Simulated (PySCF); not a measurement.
PySCF job for BHN, SMILES N=[B], multiplicity 2, M06-2X/def2-TZVPD. Geometry: PBE-D3(BJ)/def2-TZVPD. The isomer is the one that the SMILES or the coordinates give; other isomers of the formula were not compared.

```python
import numpy as np
from pyscf import gto, scf, dft, lo
from pyscf.data import radii
from pyscf.prop.polarizability import uks as pol

mol = gto.M(
    atom='''
    B     0.00000000    0.00000000   -0.84286691
    N     0.00000000    0.00000000    0.40164293
    H     0.00000000    0.00000000    1.40283399
    ''',
    basis='def2-TZVPD',
    charge=0,
    spin=1,
    max_memory=1600,
    verbose=4,
)
mf = dft.UKS(mol, xc='m06-2x').density_fit(auxbasis='def2-universal-jkfit')
mf.grids.level = 4
mf.conv_tol = 1e-10
mf.max_cycle = 100
mf.kernel()
fine, coarse = mf.grids, dft.Grids(mol).set(level=1).build(with_non0tab=True)
for _ in range(3):  # follow internal instabilities
    mf.grids = coarse
    mo, _, stable, _ = mf.stability(return_status=True, nroots=4)
    mf.grids = fine
    if stable:
        break
    mf.kernel(mf.make_rdm1(mo, mf.mo_occ))
mf.analyze()

# [left out here: the lines that compute and print the populations, bond orders and multipoles]
```

Output:

```
[...]
MO #21  energy= 0.22560466572918   | 0.224206812929159  occ= 0 | 0
MO #22  energy= 0.23378831694237   | 0.224206813729824  occ= 0 | 0
MO #23  energy= 0.260481963445088  | 0.256220826070832  occ= 0 | 0
MO #24  energy= 0.313607515620498  | 0.306303356421914  occ= 0 | 0
MO #25  energy= 0.398391719847395  | 0.376048166333899  occ= 0 | 0
MO #26  energy= 0.39839179676623   | 0.396460106927921  occ= 0 | 0
MO #27  energy= 0.433491762069599  | 0.396460119062315  occ= 0 | 0
MO #28  energy= 0.503366550187938  | 0.429700307961841  occ= 0 | 0
MO #29  energy= 0.566756975734771  | 0.529515575045274  occ= 0 | 0
MO #30  energy= 0.566756975735204  | 0.529515578592955  occ= 0 | 0
MO #31  energy= 0.581837441825198  | 0.554823166759983  occ= 0 | 0
MO #32  energy= 0.581837511091366  | 0.554823310620031  occ= 0 | 0
MO #33  energy= 0.596027362023548  | 0.592493207799041  occ= 0 | 0
MO #34  energy= 0.596027362032592  | 0.5925981174758    occ= 0 | 0
MO #35  energy= 0.685611144133613  | 0.59259811793226   occ= 0 | 0
MO #36  energy= 0.703274937188286  | 0.638720617218855  occ= 0 | 0
MO #37  energy= 0.703274937211225  | 0.638720618676472  occ= 0 | 0
MO #38  energy= 0.8232651361023    | 0.769564422782395  occ= 0 | 0
MO #39  energy= 0.931640251960264  | 0.851267182801127  occ= 0 | 0
MO #40  energy= 0.958210308879087  | 0.951598863322049  occ= 0 | 0
MO #41  energy= 1.07020372122478   | 1.02984583946646   occ= 0 | 0
MO #42  energy= 1.17853036466152   | 1.16620556006022   occ= 0 | 0
MO #43  energy= 1.17853036478196   | 1.16620556076581   occ= 0 | 0
MO #44  energy= 1.34190633842881   | 1.31553180452775   occ= 0 | 0
MO #45  energy= 1.34190697747776   | 1.33321412638603   occ= 0 | 0
MO #46  energy= 1.42073111649177   | 1.33321573619862   occ= 0 | 0
MO #47  energy= 1.42073111650781   | 1.40171434348989   occ= 0 | 0
MO #48  energy= 1.4387679252932    | 1.40171434530306   occ= 0 | 0
MO #49  energy= 1.71012483973727   | 1.61169938225898   occ= 0 | 0
MO #50  energy= 1.71012483973728   | 1.69557223679668   occ= 0 | 0
MO #51  energy= 1.85220387613731   | 1.69557223679678   occ= 0 | 0
MO #52  energy= 1.88550989558688   | 1.82885531039641   occ= 0 | 0
MO #53  energy= 1.88551081581215   | 1.82885532483549   occ= 0 | 0
MO #54  energy= 1.93372726254012   | 1.84421162587501   occ= 0 | 0
MO #55  energy= 1.93373165599024   | 1.84421581898218   occ= 0 | 0
MO #56  energy= 1.94448210777332   | 1.9200616653421    occ= 0 | 0
MO #57  energy= 1.9444821078667    | 1.92006222438842   occ= 0 | 0
MO #58  energy= 2.09353289615161   | 1.93973593561888   occ= 0 | 0
MO #59  energy= 2.1164753018261    | 2.03021475932543   occ= 0 | 0
MO #60  energy= 2.11647530185255   | 2.03021476419463   occ= 0 | 0
MO #61  energy= 2.3262440309727    | 2.30119557201682   occ= 0 | 0
MO #62  energy= 2.3469327598102    | 2.33755272192186   occ= 0 | 0
MO #63  energy= 2.34693275998051   | 2.33755272211356   occ= 0 | 0
MO #64  energy= 2.88700760833649   | 2.76544122837674   occ= 0 | 0
MO #65  energy= 2.88700760837714   | 2.82824194923332   occ= 0 | 0
MO #66  energy= 2.8901400411115    | 2.82824195221798   occ= 0 | 0
MO #67  energy= 2.95951119982595   | 2.94251404157756   occ= 0 | 0
MO #68  energy= 3.19980099394429   | 3.16952861715718   occ= 0 | 0
MO #69  energy= 3.96271238725691   | 3.95342655579236   occ= 0 | 0
MO #70  energy= 3.96271238725692   | 3.95342655579237   occ= 0 | 0
MO #71  energy= 4.13266581412191   | 4.08565420839052   occ= 0 | 0
MO #72  energy= 4.24822921843265   | 4.23440385316582   occ= 0 | 0
MO #73  energy= 4.24823416348338   | 4.23440701598093   occ= 0 | 0
MO #74  energy= 4.71717047389332   | 4.69560623789057   occ= 0 | 0
MO #75  energy= 4.71718516396152   | 4.69562067012888   occ= 0 | 0
MO #76  energy= 4.76876033377418   | 4.75811370917608   occ= 0 | 0
MO #77  energy= 4.76876033397072   | 4.75811370949975   occ= 0 | 0
MO #78  energy= 4.92280026215085   | 4.9001513288019    occ= 0 | 0
MO #79  energy= 4.92280026221853   | 4.90015132958673   occ= 0 | 0
MO #80  energy= 5.25293823925208   | 5.23607789671152   occ= 0 | 0
MO #81  energy= 6.09069263344585   | 6.07194132068636   occ= 0 | 0
MO #82  energy= 13.9921223176165   | 13.9786439102207   occ= 0 | 0
MO #83  energy= 32.3004180498882   | 32.2990295394204   occ= 0 | 0

To work with the spin densities directly, `use mulliken_meta_spin()` only printing them here.

 ** Mulliken spin pop alpha/beta on meta-lowdin orthogonal AOs **
 ** Mulliken Spin Density (per AO)  **
spin_pop of  0 B 1s        0.00020
spin_pop of  0 B 2s        0.54907
spin_pop of  0 B 3s        0.00196
spin_pop of  0 B 4s       -0.00000
spin_pop of  0 B 5s        0.00001
spin_pop of  0 B 6s        0.00002
spin_pop of  0 B 2px       0.08163
spin_pop of  0 B 2py       0.08163
spin_pop of  0 B 2pz       0.42921
spin_pop of  0 B 3px       0.00060
spin_pop of  0 B 3py       0.00060
spin_pop of  0 B 3pz       0.00015
spin_pop of  0 B 4px      -0.00019
spin_pop of  0 B 4py      -0.00019
spin_pop of  0 B 4pz      -0.00015
spin_pop of  0 B 3dxy     -0.00000
spin_pop of  0 B 3dyz     -0.00037
spin_pop of  0 B 3dz^2    -0.00046
spin_pop of  0 B 3dxz     -0.00037
spin_pop of  0 B 3dx2-y2   -0.00000
spin_pop of  0 B 4dxy     -0.00000
spin_pop of  0 B 4dyz      0.00002
spin_pop of  0 B 4dz^2     0.00010
spin_pop of  0 B 4dxz      0.00002
spin_pop of  0 B 4dx2-y2   -0.00000
spin_pop of  0 B 5dxy     -0.00000
spin_pop of  0 B 5dyz     -0.00001
spin_pop of  0 B 5dz^2     0.00005
spin_pop of  0 B 5dxz     -0.00001
spin_pop of  0 B 5dx2-y2   -0.00000
spin_pop of  0 B 4f-3      0.00000
spin_pop of  0 B 4f-2     -0.00000
spin_pop of  0 B 4f-1     -0.00000
spin_pop of  0 B 4f+0      0.00020
spin_pop of  0 B 4f+1     -0.00000
spin_pop of  0 B 4f+2     -0.00000
spin_pop of  0 B 4f+3      0.00000
spin_pop of  1 N 1s        0.00000
spin_pop of  1 N 2s       -0.00112
spin_pop of  1 N 3s        0.00060
spin_pop of  1 N 4s        0.00034
spin_pop of  1 N 5s        0.00017
spin_pop of  1 N 6s        0.00003
spin_pop of  1 N 2px      -0.08071
spin_pop of  1 N 2py      -0.08071
spin_pop of  1 N 2pz       0.00177
spin_pop of  1 N 3px      -0.00074
spin_pop of  1 N 3py      -0.00074
spin_pop of  1 N 3pz       0.00010
spin_pop of  1 N 4px       0.00002
spin_pop of  1 N 4py       0.00002
spin_pop of  1 N 4pz      -0.00005
spin_pop of  1 N 3dxy     -0.00000
spin_pop of  1 N 3dyz      0.00003
spin_pop of  1 N 3dz^2     0.00073
spin_pop of  1 N 3dxz      0.00003
spin_pop of  1 N 3dx2-y2   -0.00000
spin_pop of  1 N 4dxy      0.00000
spin_pop of  1 N 4dyz      0.00001
spin_pop of  1 N 4dz^2     0.00028
spin_pop of  1 N 4dxz      0.00001
spin_pop of  1 N 4dx2-y2    0.00000
spin_pop of  1 N 5dxy      0.00000
spin_pop of  1 N 5dyz      0.00012
spin_pop of  1 N 5dz^2     0.00008
spin_pop of  1 N 5dxz      0.00012
spin_pop of  1 N 5dx2-y2    0.00000
spin_pop of  1 N 4f-3     -0.00000
spin_pop of  1 N 4f-2     -0.00000
spin_pop of  1 N 4f-1     -0.00002
spin_pop of  1 N 4f+0      0.00012
spin_pop of  1 N 4f+1     -0.00002
spin_pop of  1 N 4f+2     -0.00000
spin_pop of  1 N 4f+3     -0.00000
spin_pop of  2 H 1s        0.01593
spin_pop of  2 H 2s        0.00053
spin_pop of  2 H 3s       -0.00001
spin_pop of  2 H 2px      -0.00032
spin_pop of  2 H 2py      -0.00032
spin_pop of  2 H 2pz       0.00002
spin_pop of  2 H 3px      -0.00008
spin_pop of  2 H 3py      -0.00008
spin_pop of  2 H 3pz       0.00015
 ** Mulliken Spin Density (per atom)  **
spin density of  0 B =      1.14369
spin density of  1 N =     -0.15952
spin density of  2 H =      0.01583
 ** Mulliken pop alpha/beta on meta-lowdin orthogonal AOs **
 ** Mulliken pop       alpha | beta **
pop of  0 B 1s        0.99995 | 0.99976
pop of  0 B 2s        0.75637 | 0.20729
pop of  0 B 3s        0.00280 | 0.00084
pop of  0 B 4s        0.00014 | 0.00014
pop of  0 B 5s        0.00031 | 0.00030
pop of  0 B 6s        0.00004 | 0.00002
pop of  0 B 2px       0.33279 | 0.25116
pop of  0 B 2py       0.33279 | 0.25116
pop of  0 B 2pz       0.57884 | 0.14963
pop of  0 B 3px       0.00079 | 0.00019
pop of  0 B 3py       0.00079 | 0.00019
pop of  0 B 3pz       0.00449 | 0.00434
pop of  0 B 4px       0.00018 | 0.00037
pop of  0 B 4py       0.00018 | 0.00037
pop of  0 B 4pz       0.00156 | 0.00171
pop of  0 B 3dxy      0.00000 | 0.00000
pop of  0 B 3dyz      0.00173 | 0.00209
pop of  0 B 3dz^2     0.00111 | 0.00156
pop of  0 B 3dxz      0.00173 | 0.00209
pop of  0 B 3dx2-y2    0.00000 | 0.00000
pop of  0 B 4dxy      0.00000 | 0.00000
pop of  0 B 4dyz      0.00002 | 0.00000
pop of  0 B 4dz^2     0.00017 | 0.00008
pop of  0 B 4dxz      0.00002 | 0.00000
pop of  0 B 4dx2-y2    0.00000 | 0.00000
pop of  0 B 5dxy      0.00000 | 0.00000
pop of  0 B 5dyz      0.00023 | 0.00024
pop of  0 B 5dz^2     0.00034 | 0.00030
pop of  0 B 5dxz      0.00023 | 0.00024
pop of  0 B 5dx2-y2    0.00000 | 0.00000
pop of  0 B 4f-3      0.00000 | 0.00000
pop of  0 B 4f-2      0.00000 | 0.00000
pop of  0 B 4f-1      0.00000 | 0.00001
pop of  0 B 4f+0      0.00026 | 0.00007
pop of  0 B 4f+1      0.00000 | 0.00001
pop of  0 B 4f+2      0.00000 | 0.00000
pop of  0 B 4f+3      0.00000 | 0.00000
pop of  1 N 1s        0.99998 | 0.99998
pop of  1 N 2s        0.62117 | 0.62230
pop of  1 N 3s        0.00200 | 0.00140
pop of  1 N 4s        0.00060 | 0.00026
pop of  1 N 5s        0.00019 | 0.00002
pop of  1 N 6s        0.00004 | 0.00001
pop of  1 N 2px       0.66147 | 0.74218
pop of  1 N 2py       0.66147 | 0.74218
pop of  1 N 2pz       0.65467 | 0.65290
pop of  1 N 3px       0.00077 | 0.00152
pop of  1 N 3py       0.00077 | 0.00152
pop of  1 N 3pz       0.00077 | 0.00068
pop of  1 N 4px       0.00002 | 0.00000
pop of  1 N 4py       0.00002 | 0.00000
pop of  1 N 4pz       0.00022 | 0.00027
pop of  1 N 3dxy      0.00000 | 0.00000
pop of  1 N 3dyz      0.00004 | 0.00001
pop of  1 N 3dz^2     0.00322 | 0.00250
pop of  1 N 3dxz      0.00004 | 0.00001
pop of  1 N 3dx2-y2    0.00000 | 0.00000
pop of  1 N 4dxy      0.00000 | 0.00000
pop of  1 N 4dyz      0.00034 | 0.00033
pop of  1 N 4dz^2     0.00043 | 0.00015
pop of  1 N 4dxz      0.00034 | 0.00033
pop of  1 N 4dx2-y2    0.00000 | 0.00000
pop of  1 N 5dxy      0.00000 | 0.00000
pop of  1 N 5dyz      0.00071 | 0.00059
pop of  1 N 5dz^2     0.00034 | 0.00026
pop of  1 N 5dxz      0.00071 | 0.00059
pop of  1 N 5dx2-y2    0.00000 | 0.00000
pop of  1 N 4f-3      0.00000 | 0.00000
pop of  1 N 4f-2      0.00000 | 0.00000
pop of  1 N 4f-1      0.00033 | 0.00034
pop of  1 N 4f+0      0.00134 | 0.00122
pop of  1 N 4f+1      0.00033 | 0.00034
pop of  1 N 4f+2      0.00000 | 0.00000
pop of  1 N 4f+3      0.00000 | 0.00000
pop of  2 H 1s        0.36170 | 0.34577
pop of  2 H 2s        0.00376 | 0.00323
pop of  2 H 3s        0.00230 | 0.00231
pop of  2 H 2px       0.00054 | 0.00086
pop of  2 H 2py       0.00054 | 0.00086
pop of  2 H 2pz       0.00041 | 0.00039
pop of  2 H 3px       0.00003 | 0.00011
pop of  2 H 3py       0.00003 | 0.00011
pop of  2 H 3pz       0.00048 | 0.00033
In total             7.00000 | 6.00000
 [note: PySCF takes these on meta-Lowdin orbitals]
 ** Mulliken atomic charges   ( Nelec_alpha | Nelec_beta ) **
charge of  0B =      0.10799  (     3.01785      1.87416 )
charge of  1N =     -0.38422  (     3.61235      3.77187 )
charge of  2H =      0.27624  (     0.36980      0.35397 )
Dipole moment(X, Y, Z, Debye):  0.00001, -0.00001,  0.14130
Mulliken charges [-0.3393  0.0082  0.3311] spin [ 1.2386 -0.2618  0.0232]
lowdin charges [-0.0762  0.0641  0.012 ] spin [0.9231 0.0728 0.0041]
meta_lowdin charges [ 0.108  -0.3842  0.2762] spin [ 1.1437 -0.1595  0.0158]
bond order B1-N2: Mayer 2.445, Wiberg (Lowdin) 3.051
bond order B1-H3: Mayer 0.031, Wiberg (Lowdin) 0.323
bond order N2-H3: Mayer 0.871, Wiberg (Lowdin) 1.133
dipole / D [ 0.     -0.      0.1413] traceless quadrupole (Buckingham) / D A [[-2.2824  0.     -0.    ]
 [ 0.     -2.2824  0.    ]
 [-0.      0.      4.5647]]
ESP charges [ 0.3384 -0.7906  0.4523]
Isotropic polarizability 22.6467105984
Polarizability anisotropy 7.16302606388
```

The calculation finished and met its thresholds.

Cost: roughly 50 core-seconds.
